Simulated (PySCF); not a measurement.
Cl4Se (SMILES Cl[Se](Cl)(Cl)Cl), singlet, geometry from GFN2-xTB.

Input for PySCF:
```python
from pyscf import gto, scf, dft

mol = gto.Mole()
mol.atom = '''
    Se   -0.00300693    0.00470149    0.44248318
    Cl    1.06172155   -1.32656609   -0.82096840
    Cl    1.81230429    1.45883554    0.39654014
    Cl   -1.05027581    1.30867012   -0.86332068
    Cl   -1.81773616   -1.45034255    0.40278258
'''
mol.basis = 'def2-sv(p)'
mol.verbose = 4
mol.build()

mf = dft.RKS(mol)
mf.xc = 'camb3lyp'
mf = mf.density_fit(auxbasis='def2-universal-jkfit')
mf.kernel()
```

### Question
What does this run give for the total energy, Mulliken (on the basis functions themselves) charges in atom order, nuclear repulsion energy?

### Answer

- total energy = -4241.6069 Eh
- Mulliken (on the basis functions themselves) charges in atom order = Se1 0.70, Cl2 -0.05, Cl3 -0.30, Cl4 -0.05, Cl5 -0.30
- nuclear repulsion energy = 824.7794 Eh

### Question
Roughly what does it cost on one core?

### Answer
around 16 core-seconds (rough).
